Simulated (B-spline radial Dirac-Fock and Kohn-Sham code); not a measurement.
# X-ray lines that fill the L1 vacancy in Cf⁴⁺

System: the Cf⁴⁺ ion, configuration [Rn] 5f8.

The run's input, task.json:

```json
{"items": [{
  "Z": 98,
  "q": 4,
  "cfg": [[1, 0, 2], [2, 0, 2], [2, 1, 6], [3, 0, 2], [3, 1, 6], [3, 2, 10], [4, 0, 2], [4, 1, 6], [4, 2, 10], [4, 3, 14], [5, 0, 2], [5, 1, 6], [5, 2, 10], [5, 3, 8], [6, 0, 2], [6, 1, 6]],
  "A": 251,
  "rrms": 5.8435,
  "do": ["binding", "quiet", "decay"],
  "holes": ["K", "L1", "L2", "L3", "M1", "M2", "M3", "M4", "M5", "N1", "N2", "N3", "N4", "N5", "N6", "N7"]
}]}
```

Command: `python xray_run.py task.json out`

Level of theory: one-electron (LDA, Dirac) transition rates at Dirac-Fock energies; an atomic code on a B-spline grid.

```
 line  multipole  energy (eV)  width (meV)  share (%)
L1-L3         E1       6113.9          266       7.81
  Lβ4         E1      19664.6         1220       35.9
  Lβ3         E1      20892.8          895       26.2
L1-M4         E2      21532.9         64.8       1.90
L1-M5         E2      21769.7         96.0       2.82
  Lγ2         E1      24389.1          336       9.86
  Lγ3         E1      24722.2          293       8.58
L1-N4         E2      25023.2         11.4      0.335
L1-N5         E2      25083.0         18.5      0.542
L1-O2         E1      25677.5         88.1       2.58
  Lγ4         E1      25761.0         78.4       2.30
L1-O4         E2      25880.2         2.30     0.0675
L1-O5         E2      25892.8         3.77      0.110
L1-P2         E1      25992.3         16.9      0.495
L1-P3         E1      26007.9         14.3      0.419
```

The listed lines hold 100.0 % of the radiative rate. The radiative width is 3.41 eV in the length form and 3.44 eV in the velocity form; the two differ because the transition energies are not eigenvalue differences of the potential that gave the orbitals.

Values without a named source are computed, but for edge energies of neutral atoms, which are taken from tables.
